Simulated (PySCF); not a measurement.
How methods differ on the ionisation energy of Ra⁷⁴⁺

Ra⁷⁴⁺ [Ne] 3s2 3p2 (3P) → Ra⁷⁵⁺ [Ne] 3s2 3p1 (2P), as a difference of total energies. Computed with PySCF 2.14 in an uncontracted even-tempered set (17 s from 25 bohr⁻², ratio 2.5; 12 p from 32 bohr⁻², ratio 2.5; 4 d from 120 bohr⁻², ratio 2.7; 4 f from 180 bohr⁻², ratio 2.7), with the spin-free X2C one-electron Hamiltonian (Gaussian nucleus). Correlated levels: outer shells: 1s2 frozen; virtual orbitals above 40 to 60 times the deepest correlated orbital energy dropped. The calculations carry no spin-orbit coupling.

```
                method  ionisation energy (eV)
                   UHF                  9623.6
                   LDA                  9623.9
                   PBE                  9625.9
                  PBE0                  9625.7
                r2SCAN                  9626.7
                M06-2X                  9626.3
                 M06-L                  9624.4
    MP2 (outer shells)                  9624.5
SCS-MP2 (outer shells)                  9624.2
```

Spin-orbit coupling is strong in these open shells (close to jj coupling). The scalar numbers leave it out and a first-order estimate fails, so it can dominate the gap to the real levels.

Breit and QED terms and the two-electron picture change are absent.

For comparison: 10190 ± 90 eV (theoretical estimate listed by NIST; NIST Atomic Spectra Database, ionization energies).
